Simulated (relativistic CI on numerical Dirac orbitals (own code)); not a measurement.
## Sensitivity of the levels of Np XXXVI to α

Calculated at this level of theory: Dirac-Coulomb-Breit CI, separate exchange-only KLI orbitals for each configuration, derivatives by finite differences, unscaled Slater integrals, QED left out (own radial code, finite nucleus).

CI space (outside the closed core [Ar] 3d10 4s2): 4p6 4d10 4f12, 4p6 4d10 4f11 5s, 4p6 4d9 4f13, 4p6 4d10 4f10 5s2, 4p6 4d8 4f14, 4p6 4d10 4f11 5p, 4p5 4d10 4f13, 4p6 4d10 4f11 5d. Levels of other configurations are missing.

With x = (α/α₀)² − 1 an excitation energy changes as ω = ω₀ + qx; K = 2q/ω₀ is the relative enhancement. Terms are leading LS components, so labels can repeat.

Lowest level 4p6 4d10 4f12 3H_6.

| Level | ω₀ (cm⁻¹) | q (cm⁻¹) |
| --- | --- | --- |
| 4p6 4d10 4f12 3F_4 | 12754 | -1790 |
| 4p6 4d10 4f12 1D_2 | 58022 | 3424 |
| 4p6 4d10 4f12 3H_5 | 94866 | 91240 |
| 4p6 4d10 4f12 3F_4 | 109747 | 92140 |
| 4p6 4d10 4f12 3F_3 | 114045 | 92260 |
| 4p6 4d10 4f12 3P_0 | 130889 | 11210 |
| 4p6 4d10 4f12 3P_2 | 155454 | 93690 |
| 4p6 4d10 4f12 1I_6 | 170032 | 85960 |
| 4p6 4d10 4f12 3P_1 | 184485 | 93090 |
| 4p6 4d10 4f12 3H_4 | 202141 | 184100 |
| 4p6 4d10 4f12 1D_2 | 245398 | 179100 |
| 4p6 4d10 4f12 1S_0 | 347252 | 173600 |
| 4p6 4d10 4f11 5s 5I°_8 | 1605112 | -1.524e+06 |
| 4p6 4d10 4f11 5s 3I°_7 | 1622895 | -1.517e+06 |
| 4p6 4d10 4f11 5s 3G°_5 | 1647270 | -1.526e+06 |
| 4p6 4d10 4f11 5s 3G°_4 | 1656813 | -1.521e+06 |
| 4p6 4d10 4f11 5s 3H°_6 | 1659136 | -1.52e+06 |
| 4p6 4d10 4f11 5s 3H°_5 | 1669273 | -1.514e+06 |
| 4p6 4d10 4f11 5s 3P°_2 | 1673434 | -1.522e+06 |
| 4p6 4d10 4f11 5s 3D°_1 | 1678842 | -1.522e+06 |
| 4p6 4d10 4f11 5s 5I°_7 | 1702246 | -1.431e+06 |
| 4p6 4d10 4f11 5s 5I°_6 | 1708695 | -1.428e+06 |
| 4p6 4d10 4f11 5s 3D°_3 | 1712007 | -1.512e+06 |

At this charge energies of transitions that change n are usually good to better than 1 %, and those within a shell (Δn = 0) to a few per cent. Terms inside the open d or f shell come out too wide with unscaled integrals, by 10 to 20 % near the neutral atom and by less at high charge.

Question: Which transition from the lowest level has the largest |K|?

Answer: 4p6 4d10 4f12 3H_5 at 94866 cm⁻¹, K = 1.92.
